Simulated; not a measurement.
Values are calculated unless marked as measured or tabulated.
Ra, configuration [Rn] 5f1 7s1 (not the ground configuration).

Level of theory: Dirac Kohn-Sham, PBE, spin-unpolarised, spherical densities, point nucleus; open shells fill j = l - 1/2 first (a radial shooting solver on a logarithmic mesh with Libxc functionals).

Energy parts (hartree):
total: -25050.1110
kinetic: 30050.8735
electron-nucleus: -64100.6482
Hartree: 9441.2877
exchange-correlation: -441.6241

Orbitals (lengths in bohr, moments of r in powers of bohr; r(90%) holds 90 % of the orbital's charge):
orbital	occ.	eigenvalue (hartree)	<1/r>	r(90%)
1s1/2	2	-3822.897	113.8	0.0268
2s1/2	2	-701.8920	28.49	0.0953
2p1/2	2	-675.6612	28.40	0.0829
2p3/2	4	-562.5951	21.65	0.0957
3s1/2	2	-174.1481	10.40	0.232
3p1/2	2	-162.2800	10.30	0.224
3p3/2	4	-136.5412	8.523	0.248
3d3/2	4	-117.5099	8.426	0.223
3d5/2	6	-112.1756	8.052	0.229
4s1/2	2	-42.80027	4.445	0.492
4p1/2	2	-37.53575	4.331	0.497
4p3/2	4	-30.98356	3.719	0.547
4d3/2	4	-22.52983	3.533	0.561
4d5/2	6	-21.31346	3.402	0.576
4f5/2	6	-10.24902	3.112	0.602
4f7/2	8	-9.94660	3.062	0.610
5s1/2	2	-8.98222	1.928	1.04
5p1/2	2	-7.02770	1.813	1.10
5p3/2	4	-5.59122	1.589	1.21
5d3/2	4	-2.76326	1.351	1.44
5d5/2	6	-2.55947	1.303	1.48
6s1/2	2	-1.39153	0.7845	2.39
6p1/2	2	-0.87600	0.6804	2.77
6p3/2	4	-0.66850	0.5916	3.14
7s1/2	1	-0.20088	0.2857	6.35
5f5/2	1	-0.01386	0.1115	22.9

The highest occupied level is 5f5/2 at -0.377 eV. Summed over all electrons, <r^2> = 341.8 bohr^2, which gives a Langevin (diamagnetic) susceptibility term of -271 x 10^-6 cm^3/mol.

Empty levels of this run are not shown, since the potential may be unsettled where no density lies.

The calculation behind this took 0.59 s on one thread (processor not recorded).
